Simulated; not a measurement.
Values are calculated unless marked as measured or tabulated.
Es0.5+, configuration [Rn] 5f9.5 6d1 7s2 (fractional occupations, a model configuration).

Code: a radial shooting solver on a logarithmic mesh with Libxc functionals. Model: scalar-relativistic Kohn-Sham, SCAN, spin-unpolarised, spherical densities, finite nucleus; meta-GGA in the generalised Kohn-Sham scheme; Fermi nuclear charge, rms radius 5.85 fm (estimated from 0.836 A^(1/3) + 0.57 fm).

Energy parts (eV):
part                       energy
total                  -919720.07
kinetic                1117759.78
electron-nucleus      -2360434.23
Hartree                 337673.15
exchange-correlation    -14718.78

Orbitals (lengths in bohr, moments of r in powers of bohr; r(max) is where P^2 peaks):
orbital,occ.,eigenvalue (eV),r(max)
1s,2,-139142.2,0.007062
2s,2,-26826.49,0.04294
2p,6,-21661.69,0.03756
3s,2,-6955.425,0.1221
3p,6,-5541.163,0.1268
3d,10,-4446.291,0.1042
4s,2,-1863.202,0.2712
4p,6,-1401.354,0.2932
4d,10,-982.3055,0.2958
4f,14,-557.2171,0.2539
5s,2,-435.7155,0.5533
5p,6,-288.4587,0.6189
5d,10,-145.1921,0.6887
5f,9.5,-14.9548,0.8407
6s,2,-67.4325,1.157
6p,6,-33.1128,1.399
6d,1,-5.5967,2.007
7s,2,-8.1614,2.947

The highest occupied level is 6d at -5.597 eV. The electron density at the nucleus is 1.255e+07 e/bohr^3 (large components only).

Timing: the run behind this took 0.17 s of wall time on one thread (processor not recorded).
